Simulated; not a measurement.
The input (input.yaml):

```yaml
crystal:
  periodic: [false, false, false]
  atoms:
    - { symbol: W, position_ang: [0.0, 0.0, 0.0] }
    - { symbol: H, position_ang: [0.0, 0.0, 2.07] }
    - { symbol: H, position_ang: [1.72, 0.0, 0.0] }
    - { symbol: H, position_ang: [0.0, 1.72, 0.0] }
    - { symbol: H, position_ang: [-1.72, 0.0, 0.0] }
    - { symbol: O, position_ang: [0.0, -1.94, 0.0] }
    - { symbol: H, position_ang: [0.3816, -2.2771, 0.8723] }
    - { symbol: F, position_ang: [0.0, 0.0, -1.85] }
    - { symbol: O, position_ang: [1.4721, 1.5335, 0.7063] }
    - { symbol: H, position_ang: [2.2027, 1.0805, 1.2365] }
    - { symbol: H, position_ang: [0.7317, 0.7622, 1.9256] }
basis:
  gaussian: { orbitals: def2-SVP }
hamiltonian:
  xc: pbe
relax:
  f_tol: 0.15
  max_steps: 25
  restrain:
    - { distance: [0, 8], at: 3.14, k: 30.0 }
    - { distance: [10, 1], at: 1.86, k: 30.0 }
    - { distance: [0, 1], at: 1.72, k: 30.0 }
    - { distance: [10, 8], at: 1.01, k: 30.0 }
```

Command:

```bash
$ dft run input.yaml --threads 2 --pin off --max-ram 3072MiB --backend cpu --events-out ev --progress --plain --runs-dir out
```

Hardware: 2 threads of Arm Neoverse V1, with other jobs on the host.

Question: Roughly how long does this run take, and how much memory?

Answer: 52 s, with a peak of 0.21 GiB, for 15 ionic steps.
